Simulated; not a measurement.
`[GeH3][SiH]1CN1` + NH₃ → `N[SiH]1CN1` + GeH₄  (cleavage of the Si–Ge bond)

Calculated with an electronic-structure code (gas phase, PBE0-D4/def2-TZVP geometries, no zero-point term in ΔE). CCSD(T)/CBS is the MP2 limit (def2-TZVPP, def2-QZVPP) plus CCSD(T) − MP2 in def2-TZVPP, frozen cores. This one scheme is used for every species. DFT in def2-TZVPP. B3LYP here is the variant with VWN-RPA as its local correlation; programs differ in this. For Ge outer-core shells are correlated without core-valence functions, which leaves a few kJ/mol of doubt a bond. Scalar relativity is left out up to krypton. One conformer a species, not always the lowest.

| level | ΔE (eV) |
| --- | --- |
| B3LYP-D4 | -0.46 |
| PBE | -0.30 |
| PBE0 | -0.38 |
| MP2/def2-QZVPP | -0.48 |

What does CCSD(T)/CBS give? (Best estimate.)

Computed: -0.44 eV. The listed levels differ from it by -0.02, 0.14, 0.06, -0.04 eV.

Largest T1 diagnostic among the species: 0.013.

In def2-TZVPP, CCSD(T) changes the Hartree–Fock value by +0.27 eV (the triples alone add +0.04 eV) and MP2 changes it by +0.23 eV. From PBE to PBE0 (25 % exact exchange), in def2-TZVPP and without D4, ΔE moves by −0.08 eV.

CCSD(T)/CBS has its own doubt, a few kJ/mol and more with outer-core shells, so smaller differences from it don't rank the levels.

Wall times of runs on species here (4 to 11 atoms): PBE0-D4/def2-TZVPP single point (4 runs), 0.46 to 3.6 s each on 2 to 4 threads; CCSD(T)/def2-QZVPP single point (2 runs), 10 to 33 s each on 2 threads. They ran on various AMD EPYC, Arm Neoverse and Intel Xeon processors (where recorded). Some hosts were shared, so the times are rough. The program was a development build.
